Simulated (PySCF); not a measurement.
Species: C6H7F3Ge.
SMILES with atom numbers: `[F:1][C:2]([F:3])=[C:4]([F:5])[GeH:6]1[CH2:7][CH:8]=[CH:9][CH2:10]1` (hydrogens: H11 on Ge6; H12, H13 on C7; H14 on C8; H15 on C9; H16, H17 on C10)

Cartesian coordinates in Å at the PBE0-D3(BJ)/def2-SVP level; atoms count from 1:
```xyz
17
C6H7F3Ge angstrom
F      1.5092   -0.9559    1.5585
C      2.3500   -0.8927    0.5494
F      3.5360   -1.3308    0.8798
C      1.9879   -0.4290   -0.6486
F      2.9188   -0.4036   -1.6157
Ge     0.1906    0.2188   -1.0583
C     -0.3932    1.6368    0.1751
C     -1.5093    0.9694    0.9295
C     -1.8869   -0.2812    0.6252
C     -1.2061   -1.0399   -0.4798
H      0.2073    0.5780   -2.5508
H      0.4233    1.9567    0.8434
H     -0.7349    2.5401   -0.3571
H     -2.0114    1.5169    1.7352
H     -2.6990   -0.7630    1.1814
H     -1.9032   -1.2891   -1.2974
H     -0.7813   -1.9945   -0.1283
```

Computed with PySCF at PBE0/pcSseg-1, non-relativistic, on one gas-phase PBE0-D3(BJ)/def2-SVP geometry that isn't relaxed in the solvent. The solvent is an IEF-PCM continuum (cavity from Bondi-type radii × 1.2). The model holds no explicit solvent molecules, cavitation or dispersion. Spin–orbit coupling is left out although an atom past zinc is present.

Gas phase at PBE0/pcSseg-1: HOMO -7.18 eV, LUMO -0.07 eV, dipole 1.79 D.

**Question.** What does the continuum do to the energy, the frontier levels and the dipole at PBE0/pcSseg-1 in acetone and dimethylsulfoxide?

**Answer.** 
```tsv
solvent	ε	E(solvent) − E(gas) (kJ/mol)	polarisation term (kJ/mol)	distortion of the solute (kJ/mol)	HOMO (eV)	LUMO (eV)	dipole (D)
acetone	20.49	-10.04	-10.89	0.85	-7.14	0.02	2.09
dimethylsulfoxide	46.83	-10.52	-11.45	0.93	-7.13	0.02	2.10
```

The polarisation term is half the interaction of the solute with the surface charges that it induces; the rest is the cost of distorting the solute's density. The sum is the electrostatic part of solvation alone. From acetone to dimethylsulfoxide the lowering changes by a factor 1.05, Onsager's factor (ε − 1)/(2ε + 1) by 1.04 and ε itself by 2.3.

**Question.** Which radius a makes the point-dipole formula ΔE = −[(ε − 1)/(2ε + 1)]·μ²/a³ give the value in dimethylsulfoxide, with the gas-phase dipole?

**Answer.** μ = 0.703 au and |ΔE| = 0.00401 Eh give a = 2.07 Å; the farthest nucleus lies 3.88 Å from the centroid of the nuclei, so such a sphere wouldn't even hold the nuclei. The formula assumes a rigid point dipole at the centre of a sphere.

**Question.** Give the dipole vector in the frame of the coordinates (D, pointing from negative to positive charge), gas and dimethylsulfoxide.

**Answer.** Gas (-1.72, 0.49, 0.08), solvent (-2.01, 0.59, 0.02). Its length changes by +17 % and its direction by 2°.

**Question.** Which Hirshfeld charges (PBE0/pcSseg-1) respond most in acetone (means over atoms taken as equivalent)?

**Answer.** 
| atoms | environment | gas (e) | solvent (e) | change |
| --- | --- | --- | --- | --- |
| F5 | vinyl fluorine | -0.092 | -0.102 | -0.010 |
| C8/C9 | alkene CH carbon | -0.055 | -0.060 | -0.005 |
| F3 | vinyl fluorine | -0.060 | -0.065 | -0.005 |
| H13/H16 | methylene hydrogen | +0.041 | +0.045 | +0.004 |
| H12/H17 | methylene hydrogen | +0.036 | +0.039 | +0.003 |
| C2 | =CF2 carbon | +0.142 | +0.144 | +0.002 |
| Ge6 | germanium bonded to 3 C and H | +0.367 | +0.369 | +0.002 |
| H14/H15 | vinylic hydrogen | +0.045 | +0.047 | +0.002 |

**Question.** How do the nuclear quadrupole coupling constants eQVzz/h respond in acetone?

**Answer.** 
| nucleus | Q (barn) | gas (MHz) | solvent (MHz) | η gas | η solvent |
| --- | --- | --- | --- | --- | --- |
| 73Ge at Ge6 | -0.196 | -30.12 | -33.68 | 0.90 | 0.78 |

The run took 38 s wall on one thread, Arm Neoverse V2 (aarch64), no GPU, shared host with 192 logical CPUs at a one-minute load of 46, and the process peaked at 1.2 GiB of memory. This is the whole shielding run at PBE0/pcSseg-1 in dimethylsulfoxide, SCF included.
